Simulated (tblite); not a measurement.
Compound: C₄H₉BFP.
Geometry (GFN2-xTB, Å), atoms numbered from 1 in this order:
```xyz
16
C4H9BFP angstrom
B      2.369   -0.586   -0.186
P      0.533   -0.263   -0.604
C     -0.776   -1.167    0.350
C     -1.874   -0.172    0.558
C     -1.557    1.081    0.279
F     -2.404    2.114    0.433
C     -0.178    1.397   -0.209
H      2.402   -0.335    0.981
H      2.996    0.169   -0.857
H      2.565   -1.731   -0.435
H     -0.007   -0.411   -1.887
H     -1.112   -2.060   -0.182
H     -0.357   -1.494    1.308
H     -2.836   -0.477    0.934
H      0.415    1.876    0.578
H     -0.188    2.066   -1.072
```

Calculated harmonic vibrations of the isolated species, GFN2-xTB (tblite), most abundant isotopes, no scaling. This tight-binding method is rough: wavenumbers can miss measured ones by several per cent, in bad cases by 10 to 20. Modes of hydrogen on boron and phosphorus can be 10 to 20 % off. One conformer, not necessarily the lowest.

Harmonic wavenumbers (cm⁻¹): 64.5, 108.2, 177.5, 184.3, 248.8, 359.5, 378.3, 438.4, 544.4, 572.9, 665.6, 693.0, 739.3, 758.3, 778.2, 789.4, 820.1, 892.6, 912.4, 920.7, 1017.8, 1055.6, 1076.4, 1082.3, 1135.4, 1192.6, 1197.9, 1201.0, 1209.1, 1261.9, 1414.2, 1424.3, 1731.9, 2238.7, 2408.7, 2465.7, 2468.8, 2922.5, 2927.9, 2961.5, 2965.9, 3122.5.

A = 4743, B = 1402, C = 1163 MHz; mass 118.052 u (most abundant isotopes); point group C1, symmetry number 1.

**Question.** Zero-point energy?

**Answer.** Half the sum of the wavenumbers: 25764 cm⁻¹ = 308.21 kJ/mol.

**Question.** What is S at 350 K and 1 bar for an ideal gas of classical rigid rotors and harmonic oscillators?

**Answer.** Translation 171.69, rotation 119.66, vibration 105.95: S = 397.3 J/(mol K).

**Question.** And Cp and H(350 K) − H(0)?

**Answer.** Cp = 160.42 J/(mol K), of which vibrations give 127.16 (their classical limit is 42 R = 349.2); H(350 K) − H(0) = 32.37 kJ/mol without the zero-point energy, 20.73 from vibrations.

**Question.** Blend soft modes into free rotors: weight 1/[1 + (100 cm⁻¹/ν̃)⁴] for the oscillator and the rest for a rotor with moment μB/(μ + B), μ = h/(8π²ν), B = 10⁻⁴⁴ kg m². What vibrational entropy results?

**Answer.** 100.45 J/(mol K) in place of 105.95, which changes −T·S at 350 K by +1.93 kJ/mol.

**Question.** What must be added to the electronic energy to get the Gibbs energy at 350 K and 1 bar?

**Answer.** ZPE + [H(350 K) − H(0)] − T·S = 308.21 + 32.37 − 139.06 = 201.52 kJ/mol.

**Question.** Which modes carry the vibrational entropy at 350 K?

**Answer.** 64.5 cm⁻¹: 19.38; 108.2 cm⁻¹: 15.12; 177.5 cm⁻¹: 11.12; 184.3 cm⁻¹: 10.82; 248.8 cm⁻¹: 8.48; 359.5 cm⁻¹: 5.78 J/(mol K); the other 36 give 35.26 together.

**Question.** How do the functions run with temperature in this model?

**Answer.** 
| T (K) | S (J/(mol K)) | Cp (J/(mol K)) | H − H(0) (kJ/mol) | G − H(0) (kJ/mol) | ln q(vib) |
| --- | --- | --- | --- | --- | --- |
| 50 | 233.1 | 46.4 | 1.89 | -9.76 | 0.23 |
| 100 | 270.9 | 64.2 | 4.67 | -22.42 | 0.93 |
| 298.15 | 373.2 | 140.0 | 24.58 | -86.71 | 4.58 |
| 373.15 | 407.9 | 169.0 | 36.18 | -116.00 | 6.09 |
| 500 | 463.2 | 209.3 | 60.29 | -171.30 | 8.74 |
| 750 | 559.1 | 263.1 | 119.91 | -299.44 | 13.93 |
| 1000 | 639.8 | 297.1 | 190.24 | -449.59 | 18.83 |

q(vib) and H(0) count from the zero-point level.

Hindered rotation and anharmonicity are outside this model. Other conformers, if any are populated, would add a mixing term that is left out. The structure is chiral; the term R ln 2 for an equal mix with its mirror image is left out.

Time: 0.92 s. Hardware: one thread, Intel Xeon Platinum 8259CL at 2.50 GHz (x86_64), shared host with 96 logical CPUs at a one-minute load of 43. This covers the Hessian and the dipole derivatives.
